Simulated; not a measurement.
Reactions of FH$_{7}$N$_{2}$Si$_{2}$, SMILES `N[Si](N)(F)[SiH3]`.

Isolated molecules relaxed with PBE0-D4/def2-TZVP; ΔE leaves out vibrations. CBS: MP2 limit from def2 TZ/QZ plus the TZ coupled-cluster correction, frozen cores. This one scheme is used for every species. DFT in def2-TZVPP. Elements past krypton have def2 core potentials. For In outer-core shells are correlated without core-valence functions, which leaves a few kJ/mol of doubt a bond. One conformer a species, not always the lowest.

```tsv
reaction	PBE-D4 (eV)	ωB97M-V (eV)	MP2/CBS(def2) (eV)	B2PLYP (eV)	CCSD(T)/CBS(def2) (eV)
`N[Si](N)(F)[SiH3]` + H₂S → `N[Si](F)([SiH3])S` + NH₃	-0.07	0.03	-0.02	0.05	0.02
`N[Si](N)(F)[SiH3]` + `[CH3][InH2]` → `[SiH3][CH2][InH2]` + `N[SiH](N)F`	-0.04	-0.23	-0.33	-0.22	-0.25
`N[Si](N)(F)[SiH3]` + H₂O → `N[Si](N)(O)[SiH3]` + H–F	0.48	0.50	0.46	0.51	0.49
`N[Si](N)(F)[SiH3]` + `CCBO` → `CCBO[SiH3]` + `N[SiH](N)F`	-0.68	-1.00	-1.08	-1.04	-0.99
`N[Si](N)(F)[SiH3]` + HCl → `N[Si](N)(F)Cl` + SiH₄	-1.10	-1.34	-1.37	-1.31	-1.27
`N[Si](N)(F)[SiH3]` + H–F → `N[Si](N)(F)F` + SiH₄	-1.55	-1.88	-1.83	-1.91	-1.80
`N[Si](N)(F)[SiH3]` + `OB(S)S` → `[SiH3]OB(S)S` + `N[SiH](N)F`	-0.74	-1.04	-1.13	-1.08	-1.05
`N[Si](N)(F)[SiH3]` + SiH₄ → `N[Si](N)([SiH3])[SiH3]` + H–F	1.51	1.84	1.76	1.87	1.73
```

Largest T1 diagnostic: 0.013, for `[SiH3]OB(S)S`.

Wall times of runs on species here (2 to 15 atoms): PBE-D4/def2-TZVPP single point (19 runs), 0.2 to 11 s each on 2 to 4 threads, plus one NVIDIA H100 GPU for 2 of the runs; PBE0-D4/def2-TZVP vibrational analysis (14 runs), 0.8 s to 6.4 min each on 2 to 4 threads. They ran on various AMD EPYC, Arm Neoverse and Intel Xeon processors (where recorded). Some hosts and some GPUs were shared with other jobs. The program was a development build.
